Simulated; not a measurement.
Ds-, 111 electrons, occupied as [Rn] 5f14 6d9 7s2.

Calculated with a radial shooting solver on a logarithmic mesh with Libxc functionals: scalar-relativistic Kohn-Sham, PBE, spin-polarised, spherical densities, finite nucleus; open shells are filled with parallel spins first (spin-orbit coupling, left out, can overturn this in heavy ions); Fermi nuclear charge, rms radius 6.05 fm (estimated from 0.836 A^(1/3) + 0.57 fm); hard spherical wall at 3.5 bohr.

Energy parts (eV):
total: -1215613.21
kinetic: 1584043.53
electron-nucleus: -3220294.61
Hartree: 438609.81
exchange-correlation: -17971.94

Orbitals (lengths in bohr, moments of r in powers of bohr):
| orbital | occ. | eigenvalue (eV) | <1/r> | <r^4> |
|---|---|---|---|---|
| 1s up | 1 | -182894.0 | 178.5 | 6.990e-08 |
| 1s down | 1 | -182894.0 | 178.5 | 6.990e-08 |
| 2s up | 1 | -36873.87 | 42.17 | 8.617e-06 |
| 2s down | 1 | -36873.84 | 42.17 | 8.617e-06 |
| 2p up | 3 | -28063.90 | 30.60 | 0.00001009 |
| 2p down | 3 | -28063.87 | 30.60 | 0.00001009 |
| 3s up | 1 | -9808.176 | 15.10 | 0.0003060 |
| 3s down | 1 | -9808.165 | 15.10 | 0.0003060 |
| 3p up | 3 | -7451.027 | 11.96 | 0.0004420 |
| 3p down | 3 | -7451.015 | 11.96 | 0.0004420 |
| 3d up | 5 | -5961.820 | 10.80 | 0.0003550 |
| 3d down | 5 | -5961.798 | 10.80 | 0.0003550 |
| 4s up | 1 | -2748.366 | 6.607 | 0.005735 |
| 4s down | 1 | -2748.341 | 6.607 | 0.005735 |
| 4p up | 3 | -1985.026 | 5.424 | 0.009134 |
| 4p down | 3 | -1985.004 | 5.424 | 0.009134 |
| 4d up | 5 | -1418.057 | 4.858 | 0.01112 |
| 4d down | 5 | -1418.030 | 4.858 | 0.01112 |
| 4f up | 7 | -883.5542 | 4.502 | 0.01026 |
| 4f down | 7 | -883.5284 | 4.502 | 0.01026 |
| 5s up | 1 | -675.8653 | 3.119 | 0.08453 |
| 5s down | 1 | -675.8034 | 3.119 | 0.08453 |
| 5p up | 3 | -423.5610 | 2.566 | 0.1528 |
| 5p down | 3 | -423.5077 | 2.566 | 0.1528 |
| 5d up | 5 | -219.3230 | 2.185 | 0.2679 |
| 5d down | 5 | -219.2726 | 2.185 | 0.2677 |
| 5f up | 7 | -32.3358 | 1.724 | 0.7813 |
| 5f down | 7 | -32.2318 | 1.725 | 0.7758 |
| 6s up | 1 | -95.0586 | 1.390 | 1.622 |
| 6s down | 1 | -94.8327 | 1.392 | 1.614 |
| 6p up | 3 | -30.7214 | 1.049 | 4.501 |
| 6p down | 3 | -30.2911 | 1.051 | 4.480 |
| 6d up | 5 | 15.2909 | 0.7165 | 15.15 |
| 6d down | 4 | 15.8404 | 0.7165 | 15.19 |
| 6f up | 0 | 46.6935 | 0.5348 | 31.81 |
| 6f down | 0 | 47.1689 | 0.5335 | 31.93 |
| 7s up | 1 | 14.6770 | 0.5991 | 26.55 |
| 7s down | 1 | 15.1647 | 0.5979 | 26.63 |
| 7p up | 0 | 32.5776 | 0.5842 | 34.66 |
| 7p down | 0 | 32.9728 | 0.5831 | 34.75 |
| 7d up | 0 | 59.8864 | 0.6641 | 35.88 |
| 7d down | 0 | 60.2525 | 0.6647 | 35.89 |

The highest occupied level is 6d down at 15.840 eV. Summed over all electrons, <r^2> = 70.80 bohr^2, which gives a Langevin (diamagnetic) susceptibility term of -56.1 x 10^-6 cm^3/mol.

Cost: the run behind this needed 0.3 s on one thread (processor not recorded).
